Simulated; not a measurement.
Relaxation of [CF2(CH3)]+ (start shape: T-shaped, trans F/F). Method: PBE-D3(BJ)/def2-TZVP, restricted as run.

Input:
```yaml
crystal:
  periodic: [false, false, false]
  atoms:
    - { symbol: C, position_ang: [-0.9901, 0.0, 0.0] }
    - { symbol: F, position_ang: [-0.9901, 0.0, 1.2774] }
    - { symbol: F, position_ang: [-0.9901, 0.0, -1.2774] }
    - { symbol: C, position_ang: [0.4697, 0.0, 0.0] }
    - { symbol: H, position_ang: [0.8336, 0.0, 1.0275] }
    - { symbol: H, position_ang: [0.8336, -0.8898, -0.5137] }
    - { symbol: H, position_ang: [0.8336, 0.8898, -0.5137] }
basis:
  gaussian: { orbitals: def2-TZVP }
hamiltonian:
  xc: pbe
  dispersion: d3bj
total_charge: 1
magnetization:
  spin_polarized: false
relax:
  f_tol: 0.004
  max_steps: 150
  escape_saddle: false
```

Output:

```
[...]
integrals: 0.04 GiB planned
804 factors; their error is unknown
mean field: 0.41 GiB planned
mean field evaluation 1: about -7521.1915 eV, gradient 9.4e1 eV
mean field evaluation 2: about -7452.8741 eV, gradient 1.7e2 eV
mean field evaluation 4: about -7535.7699 eV, gradient 1.9e1 eV
mean field evaluation 8: about -7536.3555 eV, gradient 3.4e-1 eV
mean field evaluation 16: about -7536.3292 eV, gradient 2.5e-4 eV
mean field -7536.32917908 eV, -276.9549890239 hartree, gradient 3.2e-5 eV, S^2 0.000000; 0 other end points of the search recorded, 0 dependent functions left out
the calculation of the forces begins
reference -7536.32920615 eV, -276.9549900185 hartree; 16, 16 occupied and 126, 126 virtual orbitals, 804 factors
relax step   1: F+E_penalty+E_count = -7536.41778497 eV  Δ(F+E_penalty+E_count) = +0.000e0 eV  max|allowed force component| = 1.292e1 eV/Å  Δτ_max = 0.0000 Å  (32 SCF iters, accepted)
these checks for a lower state are left out or cut short: starts, cluster_reference, orbital_swaps, neighbouring_geometries, increment
integrals: 0.04 GiB planned
804 factors; their error is unknown
mean field: 0.40 GiB planned
mean field -7539.89158048 eV, -277.0859048606 hartree, gradient 2.2e-5 eV, S^2 0.000000; 0 other end points of the search recorded, 0 dependent functions left out
the calculation of the forces begins
reference -7539.89160750 eV, -277.0859058536 hartree; 16, 16 occupied and 126, 126 virtual orbitals, 804 factors
relax step   2: F+E_penalty+E_count = -7539.97864176 eV  Δ(F+E_penalty+E_count) = -3.561e0 eV  max|allowed force component| = 8.256e0 eV/Å  Δτ_max = 0.1988 Å  (38 SCF iters, accepted)
these checks for a lower state are left out or cut short: starts, cluster_reference, orbital_swaps, neighbouring_geometries, increment
integrals: 0.04 GiB planned
804 factors; their error is unknown
mean field: 0.40 GiB planned
mean field evaluation 32: about -7542.0143 eV, gradient 1.9e-2 eV
mean field -7541.98825342 eV, -277.1629561698 hartree, gradient 1.6e-5 eV, S^2 0.000000; 0 other end points of the search recorded, 0 dependent functions left out
the calculation of the forces begins
reference -7541.98828046 eV, -277.1629571636 hartree; 16, 16 occupied and 126, 126 virtual orbitals, 804 factors
relax step   3: F+E_penalty+E_count = -7542.07433168 eV  Δ(F+E_penalty+E_count) = -2.096e0 eV  max|allowed force component| = 4.248e0 eV/Å  Δτ_max = 0.1976 Å  (38 SCF iters, accepted)
these checks for a lower state are left out or cut short: starts, cluster_reference, orbital_swaps, neighbouring_geometries, increment
integrals: 0.04 GiB planned
804 factors; their error is unknown
mean field: 0.40 GiB planned
mean field -7542.62228215 eV, -277.1862562960 hartree, gradient 1.5e-5 eV, S^2 0.000000; 0 other end points of the search recorded, 0 dependent functions left out
the calculation of the forces begins
reference -7542.62230929 eV, -277.1862572933 hartree; 16, 16 occupied and 126, 126 virtual orbitals, 804 factors
relax step   4: F+E_penalty+E_count = -7542.70714960 eV  Δ(F+E_penalty+E_count) = -6.328e-1 eV  max|allowed force component| = 3.287e0 eV/Å  Δτ_max = 0.1955 Å  (39 SCF iters, accepted)
these checks for a lower state are left out or cut short: starts, cluster_reference, orbital_swaps, neighbouring_geometries, increment
integrals: 0.04 GiB planned
804 factors; their error is unknown
mean field: 0.40 GiB planned
mean field -7542.82901011 eV, -277.1938534084 hartree, gradient 1.3e-5 eV, S^2 0.000000; 0 other end points of the search recorded, 0 dependent functions left out
the calculation of the forces begins
reference -7542.82903708 eV, -277.1938543995 hartree; 16, 16 occupied and 126, 126 virtual orbitals, 804 factors
relax step   5: F+E_penalty+E_count = -7542.91461370 eV  Δ(F+E_penalty+E_count) = -2.075e-1 eV  max|allowed force component| = 6.311e-1 eV/Å  Δτ_max = 0.0693 Å  (32 SCF iters, accepted)
these checks for a lower state are left out or cut short: starts, cluster_reference, orbital_swaps, neighbouring_geometries, increment
integrals: 0.04 GiB planned
804 factors; their error is unknown
mean field: 0.40 GiB planned
mean field -7542.83814854 eV, -277.1941892396 hartree, gradient 1.2e-5 eV, S^2 0.000000; 0 other end points of the search recorded, 0 dependent functions left out
the calculation of the forces begins
reference -7542.83817561 eV, -277.1941902341 hartree; 16, 16 occupied and 126, 126 virtual orbitals, 804 factors
relax step   6: F+E_penalty+E_count = -7542.92355019 eV  Δ(F+E_penalty+E_count) = -8.936e-3 eV  max|allowed force component| = 1.045e-1 eV/Å  Δτ_max = 0.0129 Å  (34 SCF iters, accepted)
these checks for a lower state are left out or cut short: starts, cluster_reference, orbital_swaps, neighbouring_geometries, increment
integrals: 0.04 GiB planned
804 factors; their error is unknown
mean field: 0.40 GiB planned
mean field evaluation 64: about -7542.8586 eV, gradient 5.3e-1 eV
mean field -7542.83869278 eV, -277.1942092400 hartree, gradient 1.3e-5 eV, S^2 0.000000; 0 other end points of the search recorded, 0 dependent functions left out
the calculation of the forces begins
reference -7542.83871984 eV, -277.1942102343 hartree; 16, 16 occupied and 126, 126 virtual orbitals, 804 factors
relax step   7: F+E_penalty+E_count = -7542.92408228 eV  Δ(F+E_penalty+E_count) = -5.321e-4 eV  max|allowed force component| = 3.552e-2 eV/Å  Δτ_max = 0.0042 Å  (35 SCF iters, accepted)
these checks for a lower state are left out or cut short: starts, cluster_reference, orbital_swaps, neighbouring_geometries, increment
integrals: 0.04 GiB planned
804 factors; their error is unknown
mean field: 0.40 GiB planned
mean field -7542.83873600 eV, -277.1942108285 hartree, gradient 1.3e-5 eV, S^2 0.000000; 0 other end points of the search recorded, 0 dependent functions left out
the calculation of the forces begins
reference -7542.83876306 eV, -277.1942118227 hartree; 16, 16 occupied and 126, 126 virtual orbitals, 804 factors
relax step   8: F+E_penalty+E_count = -7542.92412421 eV  Δ(F+E_penalty+E_count) = -4.193e-5 eV  max|allowed force component| = 1.071e-2 eV/Å  Δτ_max = 0.0019 Å  (35 SCF iters, accepted)
these checks for a lower state are left out or cut short: starts, cluster_reference, orbital_swaps, neighbouring_geometries, increment
integrals: 0.04 GiB planned
804 factors; their error is unknown
mean field: 0.40 GiB planned
mean field -7542.83874420 eV, -277.1942111295 hartree, gradient 1.3e-5 eV, S^2 0.000000; 0 other end points of the search recorded, 0 dependent functions left out
the calculation of the forces begins
reference -7542.83877125 eV, -277.1942121238 hartree; 16, 16 occupied and 126, 126 virtual orbitals, 804 factors
relax step   9: F+E_penalty+E_count = -7542.92413097 eV  Δ(F+E_penalty+E_count) = -6.761e-6 eV  max|allowed force component| = 3.917e-3 eV/Å  Δτ_max = 0.0012 Å  (35 SCF iters, accepted)
integrals: 0.04 GiB planned
804 factors; their error is unknown
mean field: 0.40 GiB planned
mean field evaluation 96: about -7522.3161 eV, gradient 1.1e2 eV
mean field -7542.83874420 eV, -277.1942111295 hartree, gradient 1.3e-5 eV, S^2 0.000000; 1 other end points of the search recorded, 0 dependent functions left out
the calculation of the forces begins
reference -7542.83877125 eV, -277.1942121238 hartree; 16, 16 occupied and 126, 126 virtual orbitals, 804 factors
Total energy: -7542.92415802 eV, -277.1973500298 hartree
Atom 0 at    -0.784896    -0.000000     0.013449 Å, force    -0.000102     0.000000     0.000171 eV/Å
Atom 1 at    -1.495347     0.000000     1.059070 Å, force     0.000076     0.000000    -0.000166 eV/Å
Atom 2 at    -1.452818     0.000000    -1.062021 Å, force    -0.000057     0.000000    -0.000158 eV/Å
Atom 3 at     0.657254    -0.000000     0.033387 Å, force     0.001540     0.000000     0.003917 eV/Å
Atom 4 at     1.053197     0.000000     1.054020 Å, force    -0.001222     0.000000    -0.001893 eV/Å
Atom 5 at     1.011405    -0.875767    -0.548903 Å, force    -0.000117    -0.001051    -0.000936 eV/Å
Atom 6 at     1.011405     0.875767    -0.548903 Å, force    -0.000117     0.001051    -0.000936 eV/Å
Dipole moment:     0.577995     0.000000    -0.027123 e Å
```

Vibrations at the relaxed geometry, end of the output:

```
WARN: phonons: modes at or below zero, which the zero-point energy, F, S and C_V leave out: 1, the lowest at -51.31 cm⁻¹ …
Total energy: -7542.92415478 eV, -277.1973499106 hartree
Atom 0 at    -0.784896    -0.000000     0.013449 Å, force    -0.000064     0.000000     0.000301 eV/Å
Atom 1 at    -1.495347     0.000000     1.059070 Å, force     0.000122     0.000000    -0.000201 eV/Å
Atom 2 at    -1.452818     0.000000    -1.062021 Å, force    -0.000127    -0.000000    -0.000220 eV/Å
Atom 3 at     0.657254     0.000000     0.033387 Å, force     0.001551     0.000000     0.003871 eV/Å
Atom 4 at     1.053197     0.000000     1.054020 Å, force    -0.001295     0.000000    -0.001906 eV/Å
Atom 5 at     1.011405    -0.875767    -0.548902 Å, force    -0.000094    -0.001062    -0.000923 eV/Å
Atom 6 at     1.011405     0.875767    -0.548902 Å, force    -0.000094     0.001062    -0.000923 eV/Å
Dipole moment:     0.577995     0.000000    -0.027123 e Å
Vibrations: -51.31 412.29 543.34 578.14 890.55 976.63 994.40 1266.63 1351.68 1360.60 1478.70 1501.60 2927.19 2961.12 3112.90 cm⁻¹, zero-point energy 1.261898 eV
```

Outcome: the intended bonds are there, in a shape that is trigonal planar; probably a shallow saddle point (51i cm⁻¹; another run reaches a lower structure with the same bonds). The symmetry of the start probably held the run here. Following the imaginary mode down leads 0.04 kcal/mol lower, to a minimum (same bonds, trigonal planar; Cs). Bonds are judged by distance (1.2 times the sum of covalent radii, 1.32 for bridging hydrogen, 1.5 where pieces are held stiffly; atoms across a flat four-ring of two O, N, S or halogen bridges, and doubly bridged s-block atoms, are not joined).
